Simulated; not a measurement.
Calculated with an electronic-structure code (gas phase, PBE0-D4/def2-TZVP geometries, no zero-point term in ΔE). CCSD(T)/CBS adds triple-zeta CCSD(T) − MP2 to the extrapolated MP2 energy (def2 sets, frozen cores). DFT in def2-TZVPP. B3LYP here is the variant with VWN-RPA as its local correlation; programs differ in this. One conformer a species, not always the lowest.

Reaction (redistribution): `C=[CH][AlH][CH3]` + `N[SiH2]N[SiH2]Cl` → `[CH3][AlH][NH][SiH2]Cl` + `C=C[SiH2]N`

`C=[CH][AlH][CH3]`:

Cartesian coordinates in Å:
```
C -0.136 1.436 -1.277
C -0.673 1.377 -0.055
Al -0.405 -0.182 1.077
C 0.665 -1.664 0.387
H 0.464 0.622 -1.680
H -0.263 2.290 -1.941
H -1.258 2.242 0.259
H -1.054 -0.226 2.530
H 1.675 -1.335 0.119
H 0.762 -2.479 1.108
H 0.223 -2.080 -0.525
```

`N[SiH2]N[SiH2]Cl`:

Cartesian coordinates in Å:
```
N -0.253 1.912 1.094
Si 0.713 0.940 0.073
N 0.363 -0.739 0.307
Si -0.347 -1.811 -0.814
Cl -2.409 -1.636 -0.891
H -1.256 1.936 1.014
H 0.115 2.761 1.489
H 2.112 1.284 0.437
H 0.513 1.126 -1.391
H 0.383 -1.058 1.267
H 0.139 -1.508 -2.175
H -0.073 -3.208 -0.410
```

`[CH3][AlH][NH][SiH2]Cl`:

Cartesian coordinates in Å:
```
C -0.747 2.365 0.482
Al -0.354 0.738 -0.509
N 0.175 -0.731 0.375
Si 0.635 -2.246 -0.262
Cl 2.688 -2.501 -0.291
H -0.097 3.184 0.157
H -0.621 2.250 1.562
H -1.774 2.696 0.299
H -0.480 0.589 -2.080
H 0.283 -0.647 1.378
H 0.121 -3.370 0.555
H 0.172 -2.326 -1.664
```

`C=C[SiH2]N`:

Z-matrix (Å, degrees):
```
Si
C 1 1.865
N 1 1.715 2 114.9
H 1 1.488 2 108.4 3 -120.8
H 1 1.488 2 108.4 3 120.8
C 2 1.330 1 123.1 3 0.1
H 2 1.091 1 118.8 3 -179.9
H 3 1.006 1 121.5 2 75.9
H 3 1.006 1 121.5 2 -76.3
H 6 1.087 2 122.6 1 180.0
H 6 1.087 2 121.2 1 -0.0
```

```tsv
level	ΔE (eV)
r2SCAN-D4	-0.35
PBE0-D4	-0.33
B3LYP-D4	-0.33
r2SCAN	-0.36
B3LYP	-0.35
CCSD(T)/def2-TZVPP	-0.34
MP2/def2-QZVPP	-0.33
HF/CBS(def2)	-0.29
```

Question: What does CCSD(T)/CBS give? (Estimate.)

Answer: the program gave: -0.33 eV. The listed levels differ from it by -0.02, 0.00, 0.00, -0.03, -0.02, -0.01, 0.00, 0.04 eV.

Largest T1 diagnostic among the species: 0.011.

In def2-TZVPP, CCSD(T) changes the Hartree–Fock value by −0.04 eV (the triples alone add −0.00 eV) and MP2 changes it by −0.04 eV.

CCSD(T)/CBS has its own doubt, a few kJ/mol and more with outer-core shells, so smaller differences from it don't rank the levels.

Wall times of runs on species here (11 to 12 atoms): PBE0-D4/def2-TZVPP single point (4 runs), 2 to 6.5 s each on 2 to 4 threads; r2SCAN-D4/def2-TZVPP single point (4 runs), 3.1 to 12 s each on 2 to 4 threads; B3LYP-D4/def2-TZVPP single point (4 runs), 3.2 to 11 s each on 2 to 4 threads; PBE0-D4/def2-TZVP relaxation (4 runs), 17 s to 5.7 min each on 2 to 4 threads; CCSD(T)/def2-TZVPP single point (4 runs), 32 s to 4.6 min each on 2 to 4 threads; PBE0-D4/def2-TZVP vibrational analysis (2 runs), 2.9 to 5.3 min each on 2 threads. The processor was Arm Neoverse V1 (where recorded). Some hosts were shared with other jobs. The program was a development build.
